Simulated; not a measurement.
Reactions of CCl3NSi (`N#C[Si](Cl)(Cl)Cl`).

Isolated molecules relaxed with PBE0-D4/def2-TZVP; ΔE leaves out vibrations. CCSD(T)/CBS is the MP2 limit (def2-TZVPP, def2-QZVPP) plus CCSD(T) − MP2 in def2-TZVPP, frozen cores. This one scheme is used for every species. Functionals use def2-TZVPP. def2 core potentials past Kr. For I outer-core shells are correlated without core-valence functions, which leaves a few kJ/mol of doubt a bond. Each species was taken in one conformer, which may not be the lowest.

| reaction | ωB97M-V (kJ/mol) | MP2/CBS(def2) (kJ/mol) | CCSD(T)/CBS(def2) (kJ/mol) |
| --- | --- | --- | --- |
| `N#C[Si](Cl)(Cl)Cl` + `OCF` → `N#COCF` + `Cl[SiH](Cl)Cl` | 116 | 131 | 123 |
| `N#C[Si](Cl)(Cl)Cl` + `OBO` → `N#COBO` + `Cl[SiH](Cl)Cl` | 118 | 133 | 125 |
| `N#C[Si](Cl)(Cl)Cl` + NH₃ → `N[Si](Cl)(Cl)Cl` + `C#N` | -48 | -43 | -45 |
| `N#C[Si](Cl)(Cl)Cl` + H₂S → `S[Si](Cl)(Cl)Cl` + `C#N` | -35 | -38 | -35 |
| `N#C[Si](Cl)(Cl)Cl` + H₂ → `Cl[SiH](Cl)Cl` + `C#N` | 2 | 11 | 2 |
| `N#C[Si](Cl)(Cl)Cl` + HCl → `Cl[Si](Cl)(Cl)Cl` + `C#N` | -70 | -70 | -67 |
| `N#C[Si](Cl)(Cl)Cl` + HI → `Cl[Si](Cl)(Cl)I` + `C#N` | -49 | -64 | -55 |

Largest T1 diagnostic: 0.015, for `N#COBO`.

Wall times of runs on species here (2 to 7 atoms): PBE0-D4/def2-TZVPP single point (16 runs), 0.05 to 4.9 s each; PBE0-D4/def2-TZVP vibrational analysis (14 runs), 0.15 to 98 s each. They ran on 2 to 4 threads of various AMD EPYC, Arm Neoverse and Intel Xeon processors (where recorded). Some hosts were shared with other jobs. The program was a development build.
